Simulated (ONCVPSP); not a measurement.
## Np: ONCV pseudisation with LDA (Perdew-Zunger), fully relativistic reference atom.

Np (Z = 93), optimised norm-conserving Vanderbilt (ONCV), made with ONCVPSP 4.0.1 (LDA (Perdew-Zunger), fully relativistic). Core [Xe] 4f14 5d10, reference 5f4 6s2 6p6 6d2 7s1. Waves: 6s+7s: rc 2.35 bohr, ncon 4, nbas 9, qcut 6.7 1/bohr, 2 projectors; 6p: rc 3.05 bohr, ncon 4, nbas 9, qcut 4.7 1/bohr, 3 projectors, debl 1.3 Ha; 6d: rc 4.00 bohr, ncon 4, nbas 9, qcut 3.6 1/bohr, 2 projectors, debl 2.9 Ha; 5f: rc 0.40 bohr, ncon 4, nbas 7, qcut 30.4 1/bohr, 2 projectors, debl 3 Ha. Local part: polynomial inside 0.30 bohr (lpopt 5, dvloc0 4 Ha). Core correction: Teter function, fcfact 4.25, rcfact 1.3.

Open shells are filled in proportion to 2j + 1.

All-electron outer shells of the reference configuration (LDA (Perdew-Zunger), scalar-relativistic, ld1.x):

```
shell  level (eV)  outermost node (bohr)  outermost maximum (bohr)
   5d     -103.88                   0.42                      0.78
   6s      -49.34                   0.76                      1.31
   6p      -23.35                   0.87                      1.58
   7s       -4.19                   1.71                      3.42
   5f       -3.62                   0.43                      1.02
   6d       -1.98                   1.05                      2.41
```

Q: Does the generator finish with these settings?

A: No. ONCVPSP 4.0.1 stopped with "oncvpsp_r: lschvkbb convergence ERROR, n= 4 l= 3": the bound-state solver with the separable projectors failed. The 5f radius of 0.40 bohr lies inside the outermost node of the all-electron wave at 0.43 bohr.

The ONCVPSP run behind this lasted 4.8 s of wall time on one thread (processor not recorded).
